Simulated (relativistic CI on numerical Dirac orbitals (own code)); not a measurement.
**Level scheme of Db³³⁺**

Computed by Dirac-Coulomb-Breit CI, KLI orbitals optimised for each configuration, model QED, unscaled Slater integrals (own radial code, finite nucleus).

CI space (outside the closed core [Kr] 4d10 4f14): 5s²5p⁶5d⁴, 5s²5p⁶5d³5f, 5s²5p⁵5d⁵, 5s²5p⁶5d³5g, 5s²5p⁶5d³6s, 5s5p⁶5d⁵, 5s²5p⁶5d²5f6s, 5s²5p⁶5d³6p, 5s5p⁶5d⁴5f, 5s²5p⁶5d²6s6p, 5s²5p⁶5d³6d, 5s²5p⁶5d²6s², 5s²5p⁶5d5f6s², 5s²5p⁶5d5g6s², 5s²5p⁶5d6s²6p, 5p⁶5d⁶, 5p⁵5d⁷. Double excitations out of closed p, d and f shells are left out; levels of such configurations are missing from the list, as are those of other unlisted configurations, and high levels can miss mixing partners.

The lowest level is 5s²5p⁶5d⁴ ³P0, with 61 % of that term; Hund's rules for 5s²5p⁶5d⁴ give ⁵D with J = 0, of which the calculation keeps J, while another term leads.

```tsv
No.	Configuration	Term	J	E (eV)	%	Lifetime (s)	jj configuration (%)
1	5s²5p⁶5d⁴	³P	0	0.0000	61		5d3/2^4 (99)
2	5s²5p⁶5d⁴	⁵D	1	23.3360	56	6.25e-06	5d3/2^3 5d5/2 (99)
3	5s²5p⁶5d⁴	³F	4	27.3633	28		5d3/2^3 5d5/2 (99)
4	5s²5p⁶5d⁴	⁵D	2	28.0905	29	7.63e-04	5d3/2^3 5d5/2 (97)
5	5s²5p⁶5d⁴	³F	3	29.0537	31	4.16e-02	5d3/2^3 5d5/2 (98)
6	5s²5p⁶5d⁴	⁵D	0	49.3956	67	2.67e-06	5d3/2^2 5d5/2^2 (99)
7	5s²5p⁶5d⁴	⁵D	2	49.4487	56	3.65e-06	5d3/2^2 5d5/2^2 (97)
8	5s²5p⁶5d⁴	³H	4	50.6067	40	6.17e-06	5d3/2^2 5d5/2^2 (99)
9	5s²5p⁶5d⁴	⁵D	3	50.9361	49	6.23e-06	5d3/2^2 5d5/2^2 (97)
10	5s²5p⁶5d⁴	³H	5	52.4333	66	1.24e-05	5d3/2^2 5d5/2^2 (100)
11	5s²5p⁶5d⁴	³D	1	53.5830	44	6.55e-06	5d3/2^2 5d5/2^2 (98)
12	5s²5p⁶5d⁴	¹I	6	53.6123	55	8.33e-03	5d3/2^2 5d5/2^2 (100)
13	5s²5p⁶5d⁴	³F	3	54.5764	45	9.54e-06	5d3/2^2 5d5/2^2 (99)
14	5s²5p⁶5d⁴	³G	4	55.0740	53	3.01e-05	5d3/2^2 5d5/2^2 (99)
15	5s²5p⁶5d⁴	³F	2	55.3621	34	2.00e-05	5d3/2^2 5d5/2^2 (98)
16	5s²5p⁶5d⁴	³F	2	59.2068	53	5.29e-06	5d3/2^2 5d5/2^2 (98)
17	5s²5p⁶5d⁴	³F	4	60.7247	65	1.90e-05	5d3/2^2 5d5/2^2 (98)
18	5s²5p⁶5d⁴	¹D	2	64.4453	47	7.44e-05	5d3/2^2 5d5/2^2 (97)
19	5s²5p⁶5d⁴	¹S	0	69.4606	50	1.61e-05	5d3/2^2 5d5/2^2 (92)
20	5s²5p⁶5d⁴	⁵D	4	76.7695	41	2.97e-06	5d3/2 5d5/2^3 (98)
21	5s²5p⁶5d⁴	³F	3	77.0246	41	2.66e-06	5d3/2 5d5/2^3 (98)
22	5s²5p⁶5d⁴	³D	1	78.4881	46	2.17e-06	5d3/2 5d5/2^3 (98)
23	5s²5p⁶5d⁴	³G	5	79.2612	66	5.31e-06	5d3/2 5d5/2^3 (100)
24	5s²5p⁶5d⁴	³H	6	79.6457	55	6.36e-06	5d3/2 5d5/2^3 (100)
25	5s²5p⁶5d⁴	³F	2	81.4196	45	3.39e-06	5d3/2 5d5/2^3 (98)
26	5s²5p⁶5d⁴	³D	3	82.1056	36	4.51e-06	5d3/2 5d5/2^3 (99)
27	5s²5p⁶5d⁴	¹S	0	84.1818	71	5.75e-06	5d3/2 5d5/2^3 (90)
28	5s²5p⁶5d⁴	³P	1	86.2737	87	3.77e-06	5d3/2 5d5/2^3 (99)
29	5s²5p⁶5d⁴	³F	3	86.4688	63	5.25e-06	5d3/2 5d5/2^3 (100)
30	5s²5p⁶5d⁴	¹G	4	86.8820	63	4.80e-06	5d3/2 5d5/2^3 (99)
```

Energies count from the lowest computed level; lifetimes are radiative, by E1, M1, E2, M2, E3 decay to levels of this space only; some are left blank where a channel outside the calculation adds to the decay or the decay crosses a small, uncertain gap. Filled j subshells are mostly left out of the jj labels.

The mean weight of the leading LS term, summed over parents, in these 30 levels is 51 %, and that of the leading jj configuration (from the same eigenvectors) 98 %, so jj coupling describes them better and the LS labels are nominal.

At this charge energies of transitions that change n are usually good to better than 1 %, and those within a shell (Δn = 0) to a few per cent. Terms inside the open d or f shell come out 10 to 20 % too wide with unscaled integrals.

LS names give the leading component of a level, which can be under half, so a name can repeat, a term be missing and a line seem to break the LS rules.

Timing: the run behind this took 2.8 s on one thread of Intel Xeon Platinum 8375C (Ice Lake). The host was shared with other jobs, which can slow a run.
